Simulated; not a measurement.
Coupled-cluster diagnostics for Cu(THT)H (C4H9CuS).

Geometry of the singlet (PBE-D4/def2-SVP):

```csv
atom,x (Å),y (Å),z (Å)
C1,-0.9100,1.1478,-0.0891
C2,-0.4644,0.3302,-1.3081
C3,0.4071,-0.8254,-0.8010
C4,1.4290,-0.2001,0.1442
Cu5,-0.4950,-0.4445,2.5940
S6,0.4602,1.0011,1.1802
H7,-1.0614,2.2213,-0.3118
H8,-1.8286,0.7456,0.3791
H9,-1.3452,-0.0284,-1.8790
H10,0.1313,0.9709,-1.9924
H11,-0.2132,-1.5547,-0.2364
H12,0.9059,-1.3689,-1.6300
H13,1.9144,-0.9200,0.8299
H14,2.2111,0.3688,-0.3992
H15,-1.1413,-1.4438,3.5196
```

Correlated methods freeze 18 core orbitals.

Problem. Estimate the CCSD(T) correlation energy, the shares of MP2 and (T), T1 and the reference's ⟨S²⟩ for: charge 0, singlet, own geometry in def2-SVP; and the rough time on 4 threads of Arm Neoverse V1 on a shared host.

Solution. 
```json
{"state": "charge 0, singlet, own geometry", "basis": "def2-SVP", "correlation (eV)": "-30.151", "MP2 share (%)": "94.0", "(T) share (%)": "3.8", "T1": "0.018", "⟨S²⟩ (pure)": "0.00 (0.00)", "wall time": "39 s"}
```
Customary marks for T1 are 0.02 (closed shells), 0.045 (open shells) and about 0.05 (3d metals). T1 stays under 0.02 throughout.
